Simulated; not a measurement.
`[SiH3]C[CH2][GaH2]` + HCl → `[Cl][GaH2]` + `CC[SiH3]` at 600 K and 1 bar (ligand exchange at a Ga–C bond).

Computed with an electronic-structure code on PBE0-D4/def2-TZVP structures; ΔE is electronic, products minus reactants. CBS: MP2 limit from def2 TZ/QZ plus the TZ coupled-cluster correction, frozen cores. This one scheme is used for every species. For Ga outer-core shells are correlated without core-valence functions, which leaves a few kJ/mol of doubt a bond. Scalar relativity is left out up to krypton. Each species was taken in one conformer, which may not be the lowest.

| species | CCSD(T)/CBS energy (Eh) | H − E (kJ/mol) | S (J/(mol·K)) |
| --- | --- | --- | --- |
| `[SiH3]C[CH2][GaH2]` | -2294.51635 | 313.6 | 456.5 |
| HCl | -460.38127 | 35.4 | 207.2 |
| `[Cl][GaH2]` | -2384.95520 | 67.6 | 305.5 |
| `CC[SiH3]` | -369.99568 | 287.7 | 377.1 |

H − E and S are ideal-gas, rigid-rotor, harmonic terms from PBE0-D4/def2-TZVP, for one conformer and one mirror image of each species. 1 Eh = 2625.50 kJ/mol, R = 8.31446 J/(mol·K).

Task: By hand: ΔE, ΔH, ΔS and ΔG.

Result: ΔE = (-2384.95520) + (-369.99568) − (-2294.51635) − (-460.38127) = -0.05326 Eh = -139.8 kJ/mol. Δ(H − E) = 67.6 + 287.7 − 313.6 − 35.4 = 6.3, so ΔH = -133.5 kJ/mol. ΔS = 305.5 + 377.1 − 456.5 − 207.2 = 18.9 J/(mol·K). ΔG = -133.5 − 600 × (18.9)/1000 = -144.8 kJ/mol.

Task: By hand: the equilibrium constant, and the temperature at which ΔG would vanish if ΔH and ΔS stayed fixed.

Result: log₁₀ K = −ΔG/(RT ln 10) = 12.6. ΔH and −TΔS have one sign here, so there is no such temperature.

ΔH outweighs TΔS. A doubt of 5 kJ/mol in ΔE shifts log₁₀ K by 0.4 here. Other conformers and mirror images would add mixing entropy, several J/(mol·K) or more a flexible species. These are equilibria of isolated gas molecules and say nothing of rates. Largest T1 diagnostic: 0.012 (customary marks: 0.02 for closed shells, 0.045 for open ones).

Wall-clock times of runs on species here (2 to 13 atoms): PBE0-D4/def2-TZVP relaxation (4 runs), 0.65 to 65 s each; PBE0-D4/def2-TZVP vibrational analysis (4 runs), 1.5 s to 3.8 min each. They ran on 2 to 4 threads of Arm Neoverse V1 or Arm Neoverse V2 (where recorded). Some hosts were shared, so the times are rough. The program was a development build.
